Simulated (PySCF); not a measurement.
Series: strange bonding at carbon and silicon. Gas-phase values, no solvent. Each species was relaxed from one start; no search for lower structures was made at this level. The disilyne relaxed to a folded form, in which each silyl group leans over the central Si–Si bond towards the far silicon, and not to the open trans-bent chain that its SMILES suggests. Strings in code marks are SMILES.

The S1 excitation (TDA) from two functionals at the same geometries (B3LYP-D3(BJ)/def2-SVP), both in PySCF: PBE-D3(BJ)/def2-SVP and ωB97X-D3(BJ)/def2-SVP. Excitations are Tamm–Dancoff values on a coarser integration grid. The basis has no diffuse functions, so Rydberg states are missing or too high.

| species | PBE-D3(BJ)/def2-SVP (eV) |
|---|---|
| pentasila[1.1.1]propellane `[SiH2]1[Si]23[SiH2][Si]12[SiH2]3` | 3.40 |
| diboryne with two imidazolylidenes `[B-](#[B-]c1[nH]cc[nH+]1)c1[nH]cc[nH+]1` | 2.14 |
| disilyne with silyl groups `[SiH3][Si]#[Si][SiH3]` | 2.61 |
| twistane `C1CC2CC3CCC2CC13` | 6.91 |

Problem. What does ωB97X-D3(BJ)/def2-SVP give for each?

Solution. 
- pentasila[1.1.1]propellane `[SiH2]1[Si]23[SiH2][Si]12[SiH2]3`: 3.62
- diboryne with two imidazolylidenes `[B-](#[B-]c1[nH]cc[nH+]1)c1[nH]cc[nH+]1`: 2.19
- disilyne with silyl groups `[SiH3][Si]#[Si][SiH3]`: 2.79
- twistane `C1CC2CC3CCC2CC13`: 8.87
Over these rows, drawn at random from the members with no instability flagged (it was tested for open shells, ions and some series alone), PBE minus ωB97X-D3(BJ): mean -0.60 eV, from -1.96 eV to -0.05 eV.
